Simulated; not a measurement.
`C1=N[AsH]O1`. Charge 0, multiplicity 1.

```xyz
6

C    -0.2770    0.2711   -0.7746
N     0.9698    0.3609   -0.4991
As    0.4680    0.2307    1.3142
O    -1.0985    0.0840    0.2754
H    -0.7311    0.3360   -1.7647
H     0.6689   -1.2828    1.4488
```

(1) List the harmonic frequencies (cm⁻¹, unscaled) at PBE0-D4/def2-TZVP. (Estimate.)

(2) Is this a minimum?

(3) Give the ideal-gas thermochemistry at 298.15 K and 1 bar (rigid rotor, harmonic oscillator; point group C1, symmetry number 1).

(4) And at 400, 500, 600, 800 and 1000 K?

(5) Rotational constants (cm⁻¹)?

Answers

(1) Computed: 398, 509, 547, 677, 821, 911, 997, 1164, 1299, 1608, 2170, 3141.

(2) Yes, all 12 modes are real.

(3) Zero-point energy 85.2 kJ/mol; H(298) − E = 97.8 kJ/mol; entropy 283.9 J/(mol·K), of which translation 168.5, rotation 102.9, vibration 12.5; G(298) − E = 13.2 kJ/mol.

(4) 
```json
{"T (K)": "400", "H − E (kJ/mol)": "104.7", "S (J/mol/K)": "303.7", "G − E (kJ/mol)": "-16.7"}
{"T (K)": "500", "H − E (kJ/mol)": "112.6", "S (J/mol/K)": "321.3", "G − E (kJ/mol)": "-48.0"}
{"T (K)": "600", "H − E (kJ/mol)": "121.5", "S (J/mol/K)": "337.4", "G − E (kJ/mol)": "-81.0"}
{"T (K)": "800", "H − E (kJ/mol)": "141.1", "S (J/mol/K)": "365.5", "G − E (kJ/mol)": "-151.3"}
{"T (K)": "1000", "H − E (kJ/mol)": "162.5", "S (J/mol/K)": "389.4", "G − E (kJ/mol)": "-226.9"}
```

(5) 0.4276, 0.1791, 0.1307.

Wall-clock times of runs on this molecule (6 atoms): PBE0-D4/def2-TZVP relaxation, 25 s; PBE0-D4/def2-TZVP vibrational analysis, 69 s. They ran on 2 threads of Arm Neoverse V2. The hosts were shared, so the times are rough. The program was a development build.
